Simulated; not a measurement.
Reactions of Cl$_{2}$Sn (`[Cl][Sn][Cl]`).

Calculated with an electronic-structure code (gas phase, PBE0-D4/def2-TZVP geometries, no zero-point term in ΔE). CBS: MP2 limit from def2 TZ/QZ plus the TZ coupled-cluster correction, frozen cores. This one scheme is used for every species. Functionals use def2-TZVPP. def2 core potentials past Kr. For Br, Ge, Mg, Sn outer-core shells are correlated without core-valence functions, which leaves a few kJ/mol of doubt a bond. Scalar relativity is left out up to krypton. Each species was taken in one conformer, which may not be the lowest.

```csv
reaction,CCSD(T)/CBS(def2) (kcal/mol)
`[Cl][Sn][Cl]` + `C[S][Mg][OH]` → `C[S][Sn][Cl]` + `[OH][Mg][Cl]`,-13.5
`[Cl][Sn][Cl]` + `C[NH][Al]([F])[Br]` → `[Cl][Sn][Br]` + `C[NH][Al]([F])[Cl]`,-3.3
`[Cl][Sn][Cl]` + silanol → `[SiH3][O][Sn][Cl]` + HCl,9.0
`[Cl][Sn][Cl]` + `COC(C)=O` → `C[O][Sn][Cl]` + `CC(=O)Cl`,26.0
`[Cl][Sn][Cl]` + `[CH3][GeH2][Cl]` → `[CH3][Sn][Cl]` + `[Cl][GeH2][Cl]`,?
`[Cl][Sn][Cl]` + `CO[SiH](F)S[SiH2]Cl` → `C[O][Sn][Cl]` + `F[SiH](Cl)S[SiH2]Cl`,17.1
`[Cl][Sn][Cl]` + `N[Si]O` → `[OH][Sn][Cl]` + `N[Si]Cl`,13.4
`[Cl][Sn][Cl]` + `CC(C)[O][Sn][F]` → `CC(C)[O][Sn][Cl]` + `[F][Sn][Cl]`,?
`[Cl][Sn][Cl]` + `C[CH](C)[Sn][OH]` → `C[CH](C)[Sn][Cl]` + `[OH][Sn][Cl]`,-2.3
`[Cl][Sn][Cl]` + `C[O][SnH]([OH])[OH]` → `[OH][Sn][Cl]` + `C[O][SnH]([OH])[Cl]`,?
```

(1) Fill in the missing values. (Best estimate.)

Largest T1 diagnostic: 0.017, for `C[O][Sn][Cl]`.

Answers

(1) The program gave: `[Cl][Sn][Cl]` + `[CH3][GeH2][Cl]` → `[CH3][Sn][Cl]` + `[Cl][GeH2][Cl]`: +20.8 kcal/mol; `[Cl][Sn][Cl]` + `CC(C)[O][Sn][F]` → `CC(C)[O][Sn][Cl]` + `[F][Sn][Cl]`: +0.4 kcal/mol; `[Cl][Sn][Cl]` + `C[O][SnH]([OH])[OH]` → `[OH][Sn][Cl]` + `C[O][SnH]([OH])[Cl]`: +0.2 kcal/mol.

Wall times of runs on species here (2 to 13 atoms): PBE0-D4/def2-TZVPP single point (28 runs), 0.2 to 8.5 s each on 2 to 8 threads, plus one NVIDIA H100 GPU for 4 of the runs; PBE0-D4/def2-TZVP vibrational analysis (22 runs), 1.5 s to 3 min each on 2 to 8 threads. They ran on various AMD EPYC, Arm Neoverse and Intel Xeon processors (where recorded). Some hosts and some GPUs were shared with other jobs. The program was a development build.
